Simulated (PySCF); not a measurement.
PySCF input for Ge(F)4 anion (F4Ge), SMILES [F][Ge]([F])([F])[F] (connectivity only; charge and spin as stated), charge -1, multiplicity 2, PBE/def2-SVPD. Coordinates come from a B3LYP-D3(BJ)/def2-SVPD optimisation. The multiplicity is an assumed one; other spin states were not compared. The isomer is the one that the SMILES or the coordinates give; other isomers of the formula were not compared.

```python
import numpy as np
from pyscf import gto, scf, dft, lo
from pyscf.data import radii
from pyscf.prop.polarizability import uks as pol

mol = gto.M(
    atom='''
    F     1.38452899   -0.00000001    0.91808721
    Ge    0.00000000    0.00000000   -0.22707624
    F    -0.00000000   -1.85625143   -0.51439611
    F     0.00000001    1.85625143   -0.51439611
    F    -1.38452899    0.00000000    0.91808720
    ''',
    basis='def2-SVPD',
    charge=-1,
    spin=1,
    max_memory=1600,
    verbose=4,
)
mf = dft.UKS(mol, xc='pbe').density_fit(auxbasis='def2-universal-jkfit')
mf.grids.level = 3
mf.conv_tol = 1e-10
mf.max_cycle = 100
mf.kernel()
fine, coarse = mf.grids, dft.Grids(mol).set(level=1).build(with_non0tab=True)
for _ in range(3):  # follow internal instabilities
    mf.grids = coarse
    mo, _, stable, _ = mf.stability(return_status=True, nroots=4)
    mf.grids = fine
    if stable:
        break
    mf.kernel(mf.make_rdm1(mo, mf.mo_occ))
mf.analyze()

# [left out here: the lines that compute and print the populations, bond orders and multipoles]
```

Program output:

```
PySCF version 2.14.0

[INPUT] verbose = 4
[INPUT] num. atoms = 5
[INPUT] num. electrons = 69
[INPUT] charge = -1
[INPUT] spin (= nelec alpha-beta = 2S) = 1
[INPUT] symmetry False subgroup None
[INPUT] Mole.unit = angstrom
[INPUT] Symbol           X                Y                Z      unit          X                Y                Z       unit  Magmom
[INPUT]  1 F      1.384528990000  -0.000000010000   0.918087210000 AA    2.616380602621  -0.000000018897   1.734933385366 Bohr   0.0
[INPUT]  2 Ge     0.000000000000   0.000000000000  -0.227076240000 AA    0.000000000000   0.000000000000  -0.429111902996 Bohr   0.0
[INPUT]  3 F      0.000000000000  -1.856251430000  -0.514396110000 AA    0.000000000000  -3.507806821032  -0.972067767442 Bohr   0.0
[INPUT]  4 F      0.000000010000   1.856251430000  -0.514396110000 AA    0.000000018897   3.507806821032  -0.972067767442 Bohr   0.0
[INPUT]  5 F     -1.384528990000   0.000000000000   0.918087200000 AA   -2.616380602621   0.000000000000   1.734933366469 Bohr   0.0

nuclear repulsion = 421.9060647835
number of shells = 50
number of NR pGTOs = 212
number of NR cGTOs = 130
basis = def2-SVPD
ecp = {}


******** <class 'pyscf.df.df_jk.DFUKS'> ********
method = DFUKS
initial guess = minao
damping factor = 0
level_shift factor = 0
DIIS = <class 'pyscf.scf.diis.CDIIS'>
diis_start_cycle = 1
diis_space = 8
diis_damp = 0
SCF conv_tol = 1e-10
SCF conv_tol_grad = None
SCF max_cycles = 100
direct_scf = False
number electrons alpha = 35  beta = 34
XC library pyscf.dft.libxc version 7.1.2
    S. Lehtola, C. Steigemann, M. J. T. Oliveira, and M. A. L. Marques,  SoftwareX 7, 1–5 (2018)
XC functionals = pbe
    J. P. Perdew, K. Burke, and M. Ernzerhof,  Phys. Rev. Lett. 77, 3865 (1996)
    J. P. Perdew, K. Burke, and M. Ernzerhof,  Phys. Rev. Lett. 78, 1396 (1997)
    J. P. Perdew, K. Burke, and M. Ernzerhof,  Phys. Rev. Lett. 77, 3865 (1996)
    J. P. Perdew, K. Burke, and M. Ernzerhof,  Phys. Rev. Lett. 78, 1396 (1997)
radial grids:
    Treutler-Ahlrichs [JCP 102, 346 (1995); DOI:10.1063/1.469408] (M4) radial grids

becke partition: Becke, JCP 88, 2547 (1988); DOI:10.1063/1.454033
pruning grids: <function nwchem_prune>
grids dens level: 3
symmetrized grids: False
atomic radii adjust function: <function treutler_atomic_radii_adjust>
small_rho_cutoff = 0
Set gradient conv threshold to 1e-05
tot grids = 77688
init E= -2474.67342517943
  alpha nocc = 35  HOMO = -0.199937401287458  LUMO = -0.0215037101991209
  beta  nocc = 34  HOMO = -0.434333414894773  LUMO = -0.199937401287458

WARN: HOMO -0.199937401287458 >= LUMO -0.199937401287458

cycle= 1 E= -2475.09804228865  delta_E= -0.425  |g|= 0.88  |ddm|= 2.23
  alpha nocc = 35  HOMO = 0.0664080154855622  LUMO = 0.18908698887233
  beta  nocc = 34  HOMO = 0.0323639299046246  LUMO = 0.0887795646768605
  HOMO = 0.0664080154856  LUMO = 0.0887795646769  gap/eV = 0.60876
cycle= 2 E= -2473.66801601336  delta_E= 1.43  |g|= 2.23  |ddm|= 2.93
  alpha nocc = 35  HOMO = -0.0120922027116972  LUMO = 0.174687700506623
  beta  nocc = 34  HOMO = -0.133817659940731  LUMO = 0.0232203099185599
  HOMO = -0.0120922027117  LUMO = 0.0232203099186  gap/eV = 0.96090
cycle= 3 E= -2475.34846410542  delta_E= -1.68  |g|= 0.189  |ddm|=  2.1
  alpha nocc = 35  HOMO = -0.00415501221001557  LUMO = 0.174678691963146
  beta  nocc = 34  HOMO = -0.121677891907777  LUMO = 0.0320608160154872
  HOMO = -0.00415501221002  LUMO = 0.0320608160155  gap/eV = 0.98548
cycle= 4 E= -2475.35181754588  delta_E= -0.00335  |g|= 0.151  |ddm|= 0.272
  alpha nocc = 35  HOMO = -0.0102802540274367  LUMO = 0.173881093268893
  beta  nocc = 34  HOMO = -0.127550738097513  LUMO = 0.0277614896171028
  HOMO = -0.0102802540274  LUMO = 0.0277614896171  gap/eV = 1.03517
cycle= 5 E= -2475.35903563919  delta_E= -0.00722  |g|= 0.0446  |ddm|= 0.138
  alpha nocc = 35  HOMO = -0.0104426506697952  LUMO = 0.173403943181972
  beta  nocc = 34  HOMO = -0.129241910689738  LUMO = 0.0278271991726315
  HOMO = -0.0104426506698  LUMO = 0.0278271991726  gap/eV = 1.04138
cycle= 6 E= -2475.35961360376  delta_E= -0.000578  |g|= 0.00595  |ddm|= 0.0323
  alpha nocc = 35  HOMO = -0.00976456925839164  LUMO = 0.17347405682612
  beta  nocc = 34  HOMO = -0.129289652659225  LUMO = 0.0286441752948439
  HOMO = -0.00976456925839  LUMO = 0.0286441752948  gap/eV = 1.04516
cycle= 7 E= -2475.3596288496  delta_E= -1.52e-05  |g|= 0.00129  |ddm|= 0.0118
  alpha nocc = 35  HOMO = -0.0101706689647334  LUMO = 0.173359689216627
  beta  nocc = 34  HOMO = -0.129606704323516  LUMO = 0.0283269597899096
  HOMO = -0.0101706689647  LUMO = 0.0283269597899  gap/eV = 1.04757
cycle= 8 E= -2475.35962956692  delta_E= -7.17e-07  |g|= 0.000333  |ddm|= 0.00399
  alpha nocc = 35  HOMO = -0.0101528363337842  LUMO = 0.17336874664802
  beta  nocc = 34  HOMO = -0.129554270391004  LUMO = 0.0283556266580454
  HOMO = -0.0101528363338  LUMO = 0.028355626658  gap/eV = 1.04787
cycle= 9 E= -2475.35962961338  delta_E= -4.65e-08  |g|= 4.83e-05  |ddm|= 0.000406
[...]
spin_pop of  4 F 4s        0.00147
spin_pop of  4 F 2px       0.00577
spin_pop of  4 F 2py      -0.00036
spin_pop of  4 F 2pz       0.02893
spin_pop of  4 F 3px      -0.00003
spin_pop of  4 F 3py      -0.00011
spin_pop of  4 F 3pz       0.00053
spin_pop of  4 F 4px       0.00000
spin_pop of  4 F 4py      -0.00002
spin_pop of  4 F 4pz      -0.00001
spin_pop of  4 F 3dxy      0.00000
spin_pop of  4 F 3dyz      0.00000
spin_pop of  4 F 3dz^2     0.00000
spin_pop of  4 F 3dxz      0.00009
spin_pop of  4 F 3dx2-y2    0.00000
spin_pop of  4 F 4dxy     -0.00001
spin_pop of  4 F 4dyz     -0.00001
spin_pop of  4 F 4dz^2    -0.00000
spin_pop of  4 F 4dxz      0.00052
spin_pop of  4 F 4dx2-y2    0.00000
 ** Mulliken Spin Density (per atom)  **
spin density of  0 F =      0.03799
spin density of  1 Ge =      0.63779
spin density of  2 F =      0.14312
spin density of  3 F =      0.14312
spin density of  4 F =      0.03799
 ** Mulliken pop alpha/beta on meta-lowdin orthogonal AOs **
 ** Mulliken pop       alpha | beta **
pop of  0 F 1s        0.99998 | 0.99998
pop of  0 F 2s        0.94248 | 0.94183
pop of  0 F 3s        0.00265 | 0.00208
pop of  0 F 4s        0.00243 | 0.00096
pop of  0 F 2px       0.91597 | 0.91020
pop of  0 F 2py       0.97438 | 0.97474
pop of  0 F 2pz       0.93727 | 0.90834
pop of  0 F 3px       0.00138 | 0.00141
pop of  0 F 3py       0.00201 | 0.00212
pop of  0 F 3pz       0.00208 | 0.00155
pop of  0 F 4px       0.00029 | 0.00029
pop of  0 F 4py       0.00025 | 0.00027
pop of  0 F 4pz       0.00029 | 0.00031
pop of  0 F 3dxy      0.00028 | 0.00028
pop of  0 F 3dyz      0.00022 | 0.00022
pop of  0 F 3dz^2     0.00041 | 0.00041
pop of  0 F 3dxz      0.00090 | 0.00081
pop of  0 F 3dx2-y2    0.00045 | 0.00045
pop of  0 F 4dxy      0.00021 | 0.00022
pop of  0 F 4dyz      0.00024 | 0.00025
pop of  0 F 4dz^2     0.00027 | 0.00027
pop of  0 F 4dxz      0.00112 | 0.00060
pop of  0 F 4dx2-y2    0.00042 | 0.00042
pop of  1 Ge 1s        1.00000 | 1.00000
pop of  1 Ge 2s        0.99998 | 0.99997
pop of  1 Ge 3s        0.99982 | 0.99980
pop of  1 Ge 4s        0.84184 | 0.43445
pop of  1 Ge 5s        0.01672 | 0.00583
pop of  1 Ge 6s        0.00604 | 0.00013
pop of  1 Ge 2px       0.99999 | 0.99999
pop of  1 Ge 2py       0.99999 | 0.99999
pop of  1 Ge 2pz       0.99999 | 0.99999
pop of  1 Ge 3px       0.99992 | 0.99993
pop of  1 Ge 3py       0.99993 | 0.99993
pop of  1 Ge 3pz       0.99993 | 0.99993
pop of  1 Ge 4px       0.20780 | 0.19998
pop of  1 Ge 4py       0.22449 | 0.23012
pop of  1 Ge 4pz       0.39245 | 0.18937
pop of  1 Ge 5px       0.00536 | 0.00520
pop of  1 Ge 5py       0.00614 | 0.00635
pop of  1 Ge 5pz       0.00394 | 0.00374
pop of  1 Ge 3dxy      0.99974 | 0.99979
pop of  1 Ge 3dyz      0.99974 | 0.99979
pop of  1 Ge 3dz^2     0.99973 | 0.99977
pop of  1 Ge 3dxz      0.99953 | 0.99974
pop of  1 Ge 3dx2-y2    0.99979 | 0.99974
pop of  1 Ge 4dxy      0.00326 | 0.00316
pop of  1 Ge 4dyz      0.00308 | 0.00304
pop of  1 Ge 4dz^2     0.00593 | 0.00238
pop of  1 Ge 4dxz      0.00177 | 0.00183
pop of  1 Ge 4dx2-y2    0.00444 | 0.00281
pop of  1 Ge 5dxy      0.00189 | 0.00189
pop of  1 Ge 5dyz      0.00178 | 0.00182
pop of  1 Ge 5dz^2     0.00337 | 0.00128
pop of  1 Ge 5dxz      0.00027 | 0.00023
pop of  1 Ge 5dx2-y2    0.00116 | 0.00056
pop of  1 Ge 6dxy      0.00008 | 0.00008
pop of  1 Ge 6dyz      0.00011 | 0.00010
pop of  1 Ge 6dz^2     0.00079 | 0.00016
pop of  1 Ge 6dxz      0.00021 | 0.00023
pop of  1 Ge 6dx2-y2    0.00044 | 0.00052
pop of  2 F 1s        0.99998 | 0.99998
pop of  2 F 2s        0.95811 | 0.94955
pop of  2 F 3s        0.00235 | 0.00208
pop of  2 F 4s        0.00307 | 0.00101
pop of  2 F 2px       0.97029 | 0.97167
pop of  2 F 2py       0.93066 | 0.80395
pop of  2 F 2pz       0.97301 | 0.96697
pop of  2 F 3px       0.00249 | 0.00275
pop of  2 F 3py       0.00153 | 0.00094
pop of  2 F 3pz       0.00272 | 0.00284
pop of  2 F 4px       0.00018 | 0.00018
pop of  2 F 4py       0.00070 | 0.00034
pop of  2 F 4pz       0.00012 | 0.00011
pop of  2 F 3dxy      0.00034 | 0.00032
pop of  2 F 3dyz      0.00039 | 0.00036
pop of  2 F 3dz^2     0.00021 | 0.00018
pop of  2 F 3dxz      0.00004 | 0.00004
pop of  2 F 3dx2-y2    0.00059 | 0.00054
pop of  2 F 4dxy      0.00027 | 0.00028
pop of  2 F 4dyz      0.00035 | 0.00032
pop of  2 F 4dz^2     0.00026 | 0.00018
pop of  2 F 4dxz      0.00016 | 0.00017
pop of  2 F 4dx2-y2    0.00047 | 0.00044
pop of  3 F 1s        0.99998 | 0.99998
pop of  3 F 2s        0.95811 | 0.94955
pop of  3 F 3s        0.00235 | 0.00208
pop of  3 F 4s        0.00307 | 0.00101
pop of  3 F 2px       0.97029 | 0.97167
pop of  3 F 2py       0.93066 | 0.80395
pop of  3 F 2pz       0.97301 | 0.96697
pop of  3 F 3px       0.00249 | 0.00275
pop of  3 F 3py       0.00153 | 0.00094
pop of  3 F 3pz       0.00272 | 0.00284
pop of  3 F 4px       0.00018 | 0.00018
pop of  3 F 4py       0.00070 | 0.00034
pop of  3 F 4pz       0.00012 | 0.00011
pop of  3 F 3dxy      0.00034 | 0.00032
pop of  3 F 3dyz      0.00039 | 0.00036
pop of  3 F 3dz^2     0.00021 | 0.00018
pop of  3 F 3dxz      0.00004 | 0.00004
pop of  3 F 3dx2-y2    0.00059 | 0.00054
pop of  3 F 4dxy      0.00027 | 0.00028
pop of  3 F 4dyz      0.00035 | 0.00032
pop of  3 F 4dz^2     0.00026 | 0.00018
pop of  3 F 4dxz      0.00016 | 0.00017
pop of  3 F 4dx2-y2    0.00047 | 0.00044
pop of  4 F 1s        0.99998 | 0.99998
pop of  4 F 2s        0.94248 | 0.94183
pop of  4 F 3s        0.00265 | 0.00208
pop of  4 F 4s        0.00243 | 0.00096
pop of  4 F 2px       0.91597 | 0.91020
pop of  4 F 2py       0.97438 | 0.97474
pop of  4 F 2pz       0.93727 | 0.90834
pop of  4 F 3px       0.00138 | 0.00141
pop of  4 F 3py       0.00201 | 0.00212
pop of  4 F 3pz       0.00208 | 0.00155
pop of  4 F 4px       0.00029 | 0.00029
pop of  4 F 4py       0.00025 | 0.00027
pop of  4 F 4pz       0.00029 | 0.00031
pop of  4 F 3dxy      0.00028 | 0.00028
pop of  4 F 3dyz      0.00022 | 0.00022
pop of  4 F 3dz^2     0.00041 | 0.00041
pop of  4 F 3dxz      0.00090 | 0.00081
pop of  4 F 3dx2-y2    0.00045 | 0.00045
pop of  4 F 4dxy      0.00021 | 0.00022
pop of  4 F 4dyz      0.00024 | 0.00025
pop of  4 F 4dz^2     0.00027 | 0.00027
pop of  4 F 4dxz      0.00112 | 0.00060
pop of  4 F 4dx2-y2    0.00042 | 0.00042
In total            35.00000 | 34.00000
 [note: PySCF takes these on meta-Lowdin orbitals]
 ** Mulliken atomic charges   ( Nelec_alpha | Nelec_beta ) **
charge of  0F =     -0.53399  (     4.78599      4.74800 )
charge of  1Ge =      1.17494  (    15.73143     15.09363 )
charge of  2F =     -0.55348  (     4.84830      4.70518 )
charge of  3F =     -0.55348  (     4.84830      4.70518 )
charge of  4F =     -0.53399  (     4.78599      4.74800 )

WARN: System has nonzero charge -1; the dipole moment is origin-dependent.
Location of origin: [0. 0. 0.]

Dipole moment(X, Y, Z, Debye):  0.00000,  0.00000, -1.02706
Mulliken charges [-0.6792  1.5658 -0.6037 -0.6037 -0.6792] spin [-0.0062  0.9192  0.0466  0.0466 -0.0062]
lowdin charges [-0.4868  1.0442 -0.5353 -0.5353 -0.4868] spin [0.0678 0.4761 0.1941 0.1941 0.0678]
meta_lowdin charges [-0.534   1.1749 -0.5535 -0.5535 -0.534 ] spin [0.038  0.6378 0.1431 0.1431 0.038 ]
bond order F1-Ge2: Mayer 0.537, Wiberg (Lowdin) 1.219
bond order F1-F3: Mayer -0.001, Wiberg (Lowdin) 0.178
bond order Ge2-F3: Mayer 0.426, Wiberg (Lowdin) 1.206
bond order F1-F4: Mayer -0.001, Wiberg (Lowdin) 0.178
bond order Ge2-F4: Mayer 0.426, Wiberg (Lowdin) 1.206
bond order F1-F5: Mayer 0.033, Wiberg (Lowdin) 0.149
bond order Ge2-F5: Mayer 0.537, Wiberg (Lowdin) 1.219
bond order F3-F5: Mayer -0.001, Wiberg (Lowdin) 0.178
bond order F4-F5: Mayer -0.001, Wiberg (Lowdin) 0.178
dipole / D [ 0.      0.     -1.0271] traceless quadrupole (Buckingham) / D A [[ 2.8456 -0.      0.    ]
 [-0.     -8.9097 -0.    ]
 [ 0.     -0.      6.0641]]
ESP charges [-0.3022  0.4222 -0.4089 -0.4089 -0.3022]
Isotropic polarizability 47.9521872299
Polarizability anisotropy 9.48076485618
```

The run converged.

Cost: roughly 90 core-seconds.
